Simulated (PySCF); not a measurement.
**A series of derivatives of C#C[SiH2]C=CSC**

Parent skeleton `[CH:1]#[C:2][SiH2:3][CH:4]=[CH:5][S:6][CH3:7]`; one hydrogen on atom 4 is replaced by X. Hydrogens on one atom are averaged.

Calculated, not measured (PySCF): coordinates at the GFN2-xTB level, PBE0/pcSseg-1 with gauge-including orbitals. No relativistic terms, one computed conformer, in vacuum, equivalent nuclei averaged.

Referencing at the same level of theory: ¹³C and ²⁹Si and ¹H vs TMS; ³³S vs CS2.

Parent (X = H): C1 104.1, C2 87.1, Si3 -70.9, C4 114.3, C5 155.0, S6 55.9, C7 17.2, H(C1) 1.95, H(Si3) 4.68 ppm. Effects are Δδ = δ(X) − δ(H), positive for deshielding.

Known members:
```csv
X,C1,C2,Si3,C4,C5,S6,C7,H(C1),H(Si3)
ethynyl,-0.2,-2.1,-2.3,-1.9,+14.7,-10.2,+5.2,-0.07,+0.07
COCH3,-0.6,+3.4,-8.3,+23.5,+9.5,+18.4,+6.1,-0.07,-0.01
vinyl,+0.9,-0.4,+1.7,+17.4,-0.7,-21.7,+4.3,+0.03,-0.02
C(S)CH3,-1.8,+4.8,-20.4,+30.6,+7.2,+49.4,+6.5,-0.10,+0.20
CHCl2,-0.3,-1.1,-11.1,+22.6,-0.9,-36.9,+5.1,-0.07,+0.27
```

Four more derivatives gave (Δδ, ppm):
```tsv
compound	C1	C2	Si3	C4	C5	S6	C7	H(C1)	H(Si3)
1	+1.2	-0.7	-5.8	+14.2	-5.5	-45.8	+4.8	-0.02	+0.08
2	+0.5	-0.6	-6.7	+21.7	-5.7	-46.0	+4.9	-0.06	+0.13
3	+0.3	+0.6	-6.3	+22.3	-7.4	-29.7	+4.7	-0.05	+0.15
4	+2.5	-2.2	+2.0	+7.7	+2.4	-22.5	+3.8	+0.09	+0.19
```

Question: Their substituents are C2H5, CH2CN, CH2OH, CH3. Which is which?

Answer: 1: X = CH3 (C#C[SiH2]/C(C)=C\SC); 2: X = C2H5 (C#C[SiH2]/C(=C\SC)CC); 3: X = CH2OH (C#C[SiH2]/C(=C/SC)CO); 4: X = CH2CN (C#C[SiH2]/C(=C/SC)CC#N).

Run times: 10 timed runs behind this (PBE0/pcSseg-1 NMR shielding; inputs of 15 to 21 atoms) took 29 to 85 s of wall time each (median 50 s), on one thread of Arm Neoverse V2. The hosts were shared, so the times are rough.
